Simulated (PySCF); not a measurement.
A geometry optimisation on `[SiH3]Sc1csc2cc[nH]c12`.

Computed with PBE0-D3(BJ)/def2-SVP geometry optimisation, gas phase (PySCF 2.14.0). Start geometry: GFN2-xTB. The input is one job of a driver script: a line of settings, then coordinates in Å.

Command:
```bash
OMP_NUM_THREADS=1 python probes_run.py task.json out
```

Input:
```
{"job": {"xc": "PBE0", "basis": "def2-SVP", "d3": "d3bj", "grid": 1, "shake": 0.01, "kind": "geom"}, "charge": 0, "multiplicity": 1}
Si     3.227360     0.294110    -0.081590
S      1.789440     0.655590     1.495140
C      0.455080    -0.358980     0.885160
C      0.517190    -1.714340     0.877390
S     -0.957480    -2.428990     0.200720
C     -1.621570    -0.841660    -0.061210
C     -2.756020    -0.216010    -0.569770
C     -2.524140     1.138010    -0.442810
N     -1.314530     1.356750     0.139600
C     -0.736740     0.145300     0.373490
H      3.513470    -1.104710    -0.110130
H      2.578800     0.746560    -1.321350
H      4.295890     1.168660     0.297390
H      1.246700    -2.360310     1.238350
H     -3.642360    -0.692550    -0.977380
H     -3.175140     1.967230    -0.700120
H     -0.912460     2.257150     0.347120
```

Output:
```
step   0  E = -1372.21553148  max force = 0.049617
step   1  E = -1372.22563228  max force = 0.009188
step   2  E = -1372.22595827  max force = 0.003792
step   3  E = -1372.22608246  max force = 0.003693
step   4  E = -1372.22610606  max force = 0.003063
step   5  E = -1372.22620764  max force = 0.000738
step   6  E = -1372.22622885  max force = 0.000466
step   7  E = -1372.22624750  max force = 0.000607
step   8  E = -1372.22627055  max force = 0.000304
step   9  E = -1372.22629296  max force = 0.000222
step  10  E = -1372.22630289  max force = 0.000409
optimisation converged
```

Energies in Eh; «max force» is the largest Cartesian gradient component in Eh/bohr.

Problem. Give the first gradient maximum in eV/Å.

Solution. With 1 Eh/bohr = 51.422 eV/Å, 2.551 eV/Å.

In short: final energy -1372.22630 Eh after 10 steps; dipole 2.04 D.

Problem. Where do the atoms end?

Solution. 0.337 Å rms from the input after alignment:
```
atom  x, y, z in Å
Si1    3.4270    0.4563    0.4105
S2     2.2658    0.3028    2.2205
C3     0.9541   -0.6680    1.5250
C4     0.8597   -2.0378    1.5834
S5    -0.5752   -2.6626    0.8367
C6    -1.1005   -1.0695    0.4137
C7    -2.1623   -0.3789   -0.2308
C8    -1.8358    0.9618   -0.1522
N9    -0.6371    1.1110    0.5014
C10   -0.1781   -0.1221    0.8559
H11    3.9269   -0.8827   -0.0162
H12    2.5974    1.0455   -0.6823
H13    4.5750    1.3585    0.7210
H14    1.5767   -2.7183    2.0408
H15   -3.0542   -0.7917   -0.6952
H16   -2.3818    1.8278   -0.5202
H17   -0.1756    1.9843    0.7129
```

Problem. How long does this job take on one thread, Arm Neoverse V1 (aarch64), shared host with 32 logical CPUs at a one-minute load of 9.5? And the peak memory of the process?

Solution. About 3.9 min, with 0.85 GiB resident at the peak, the Python interpreter and its libraries included.
Labels such as C1 count atoms from 1, the log's own numbers from 0.
